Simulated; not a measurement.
Au(CO)(CN) (AuC₂NO), relaxed as a singlet with RKS PBE-D4/def2-SVP, starting from the GFN2-xTB geometry. Force threshold 0.02 eV/Å.

In the def2 sets Au takes a core potential; there is no spin–orbit coupling.

Start:

```xyz
5

Au   -0.2193    0.1989   -0.0309
C     0.5672    1.0851   -1.4891
O     1.3840    1.2448   -2.2585
C    -0.7060   -0.9359    1.4463
N    -1.0260   -1.5929    2.3322
```

Q: Estimate the energy that the relaxation releases and the steps that it takes.

A: 6.9 kcal/mol, in 6 steps; 4.7 s on 4 threads of AMD EPYC 7B13 on a shared host. No frequencies were taken in this run, so the end may be a saddle point.

Q: Does the start keep its bonding and symmetry?

A: By distances, no bond broke or formed. The bond that changes most is Au1–C2, from 1.88 to 1.94 Å (atoms count from 1). Point group Cs at the start, C∞v at the end, both within 0.05 Å.

Q: Predict the relaxed structure.

A: 
```xyz
5

Au    0.009    0.012   -0.019
C     0.760    0.975   -1.526
O     1.204    1.543   -2.416
C    -0.759   -0.973    1.523
N    -1.215   -1.557    2.438
```
Bond lengths: 2 × Au–C 1.94 to 1.98 Å; 1 × C–O 1.15 Å; 1 × C–N 1.18 Å.
